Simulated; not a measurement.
Lr74+, 29 electrons, occupied as [Ar] 3d10 4s1. Calculated with a radial shooting solver on a logarithmic mesh with Libxc functionals: scalar-relativistic Kohn-Sham, LDA (Slater exchange, VWN5 correlation), spin-polarised, spherical densities, finite nucleus; open shells are filled with parallel spins first (spin-orbit coupling, left out, can overturn this in heavy ions); Fermi nuclear charge, rms radius 5.95 fm (estimated from 0.836 A^(1/3) + 0.57 fm).

Normalised radial functions P(r) = r R(r), r in bohr:

r	3d down	4s up
0.0006167	0.0001	0.3680
0.0006953	0.0001	0.3948
0.0007777	0.0001	0.4208
0.0008769	0.0001	0.4499
0.0009808	0.0002	0.4779
0.001106	0.0002	0.5087
0.001237	0.0003	0.5380
0.001395	0.0005	0.5696
0.001572	0.0006	0.6011
0.001759	0.0008	0.6300
0.001983	0.0011	0.6596
0.002218	0.0015	0.6855
0.002501	0.0021	0.7104
0.002797	0.0028	0.7301
0.003154	0.0038	0.7460
0.003528	0.0050	0.7549
0.003977	0.0068	0.7564
0.004485	0.0093	0.7477
0.005016	0.0124	0.7287
0.005656	0.0169	0.6945
0.006326	0.0225	0.6479
0.007132	0.0305	0.5802
0.007978	0.0404	0.4989
0.008995	0.0545	0.3912
0.01006	0.0718	0.2708
0.01134	0.0963	0.1210
0.01279	0.1285	-0.0482
0.01431	0.1674	-0.2203
0.01613	0.2211	-0.4137
0.01804	0.2850	-0.5948
0.02034	0.3714	-0.7782
0.02275	0.4718	-0.9265
0.02565	0.6042	-1.0444
0.02869	0.7537	-1.1000
0.03235	0.9442	-1.0837
0.03648	1.1667	-0.9737
0.0408	1.4021	-0.7781
0.046	1.6794	-0.4698
0.05145	1.9537	-0.1022
0.05801	2.2507	0.3477
0.06489	2.5143	0.7777
0.07316	2.7600	1.1885
0.08183	2.9325	1.4623
0.09226	3.0322	1.5709
0.104	3.0236	1.4358
0.1164	2.9077	1.0719
0.1312	2.6696	0.4525
0.1467	2.3559	-0.2724
0.1654	1.9515	-1.0909
0.1851	1.5466	-1.7692
0.2086	1.1256	-2.2776
0.2334	0.7789	-2.4734
0.2631	0.4815	-2.3714
0.2967	0.2691	-2.0098
0.3318	0.1411	-1.5432
0.3741	0.0625	-1.0295
0.4185	0.0257	-0.6256
0.4718	0.0085	-0.3190
0.5278	0.0026	-0.1476
0.595	0.0006	-0.0546
0.6656	0.0001	-0.0182
0.7504	0.0000	-0.0045

3d down: eigenvalue -9846.2 eV, 0 radial nodes, <r> = 0.116 bohr, 90 % of the charge inside 0.178 bohr. 4s up: eigenvalue -6380.9 eV, 3 radial nodes at r = 0.0124, 0.0529, 0.141 bohr, <r> = 0.239 bohr, 90 % of the charge inside 0.339 bohr.

Cost: the run behind this took 0.2 s of wall time on one thread (processor not recorded).
